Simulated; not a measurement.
The gradient vanishes at this geometry of SiI4.

```xyz
5

I      2.1965    -1.0006     0.4440
Si     0.0000     0.0000     0.0001
I     -1.4186    -1.6275    -1.1663
I     -1.0551     0.6328     2.1237
I      0.2770     1.9952    -1.4014
```
Charge 0, spin multiplicity 1.

### Question
A frequency calculation with PBE/def2-TZVP with def2 ECPs, unrestricted follows. What does it show?

### Answer
Minimum. Modes (cm⁻¹): 55, 55, 87, 87, 87, 161, 390, 390, 390. No other multiplicity that converged ends lower. At this point <S²> = 0.00. Spin–orbit coupling is left out, which matters for heavy atoms.
